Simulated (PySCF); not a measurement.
Compound: C3H11GeNO.
SMILES: `[Ge@@H]([CH2]C)([O]C)[NH2]`

Torsions of this conformer, `[CH3:1][CH2:2][Ge@@H:3]([NH2:4])[O:5][CH3:6]`: C1–C2–Ge3–N4 60°, C2–Ge3–O5–C6 65°, H–N4–Ge3–C2 173°, H–N4–Ge3–C2 47°.

The closed-shell ground state was solved at several levels (PySCF, density fitting, gas phase). Geometry: GFN2-xTB, one conformer, isolated molecule. The calculation is non-relativistic and has no spin–orbit coupling, an omission that weighs most on germanium.

```
                       level  basis functions  total energy (Eh)  HOMO (eV)  LUMO (eV)  gap (eV)  dipole (D)
B3LYP/pcJ-1 (pcSseg-1 on Ge)              286         -2327.8010      -6.96       0.88      7.84        0.99
             B3LYP/def2-SVPD              229         -2327.5687      -7.10       0.24      7.34        1.09
```

(1) What might PBE0/pcSseg-1 (181 basis functions) give for the same quantities?

(2) Over all these levels, which gives the widest orbital gap and which the narrowest?

(3) How far do the dipole and the HOMO energy spread over the levels?

## Answers

(1) Total energy -2327.1402 Eh, HOMO -7.22 eV, LUMO 1.18 eV, gap 8.40 eV, dipole 1.00 D.

(2) PBE0/pcSseg-1 (global hybrid, 25 % exact exchange) has the widest, 8.40 eV, and B3LYP/def2-SVPD (global hybrid, 20 % exact exchange) the narrowest, 7.34 eV. Functional and basis both differ between the two, so the spread mixes both effects.

(3) The dipole runs from 0.99 to 1.09 D (mean 1.03 D) and the HOMO from -7.22 to -6.96 eV.

Cost: 3 timed runs behind this (inputs of 17 atoms) took 52 s to 3.2 min of wall time each, on one thread of Arm Neoverse N1. Of these: PBE0/pcSseg-1 NMR shielding, 52 s; TDDFT B3LYP/def2-SVPD, 91 s. Each time covers all that its run computed. The hosts were shared with other jobs, which can slow a run.
